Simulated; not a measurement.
The multiplicity was assumed; other spin states weren't computed.

decamethylcobaltocene (charge 0, multiplicity 2)

The numbers are results of PBE0-D3(BJ)/def2-SVPD // PBE-D3(BJ)/def2-SVP, not measurements.

```yaml
highest_occupied_spin_orbital: -3.70 eV
dipole_moment: 0.00 D
total_energy: -2161.2463 Ha
cost: around 80 core-minutes (rough)
```

```xyz
51

Co     0.0000     0.0000    -0.0001
C      0.9630     0.7512     1.7249
C      2.1807     1.6196     1.8014
H      2.5388     1.7328     2.8490
H      1.9828     2.6376     1.4110
H      3.0233     1.1978     1.2176
C     -0.3954     1.1830     1.7124
C     -0.8899     2.5956     1.7661
H     -1.1307     2.9083     2.8068
H     -1.8134     2.7303     1.1681
H     -0.1359     3.3079     1.3760
C     -1.2369    -0.0088     1.6587
C     -2.7348    -0.0071     1.6942
H     -3.1578    -0.9268     1.2437
H     -3.1590     0.8604     1.1508
H     -3.1110     0.0488     2.7396
C     -0.3936    -1.1749     1.7373
C     -0.8485    -2.6000     1.7995
H     -1.8153    -2.7441     1.2764
H     -0.9910    -2.9474     2.8476
H     -0.1148    -3.2841     1.3279
C      0.9665    -0.7100     1.6908
C      2.1926    -1.5682     1.7627
H      2.0197    -2.5700     1.3222
H      2.5128    -1.7237     2.8167
H      3.0483    -1.1091     1.2292
C      0.4057     1.1711    -1.7372
C      0.8776     2.5908    -1.7985
H      1.8369     2.7267    -1.2596
H      0.1437     3.2852    -1.3427
H      1.0419     2.9313    -2.8457
C     -0.9591     0.7211    -1.6913
C     -2.1764     1.5917    -1.7630
H     -3.0345     1.1447    -1.2229
H     -2.4999     1.7445    -2.8163
H     -1.9910     2.5940    -1.3289
C     -0.9707    -0.7403    -1.7242
C     -2.1977    -1.5958    -1.8004
H     -2.5544    -1.7088    -2.8485
H     -3.0370    -1.1627    -1.2202
H     -2.0118    -2.6145    -1.4059
C      0.3829    -1.1869    -1.7134
C      0.8618    -2.6048    -1.7679
H      1.0964    -2.9207    -2.8091
H      0.1012    -3.3088    -1.3756
H      1.7854    -2.7493    -1.1723
C      1.2366    -0.0042    -1.6584
C      2.7344    -0.0213    -1.6942
H      3.1498    -0.8947    -1.1536
H      3.1669     0.8927    -1.2410
H      3.1097    -0.0777    -2.7399
```
Charge 0, spin multiplicity 2.
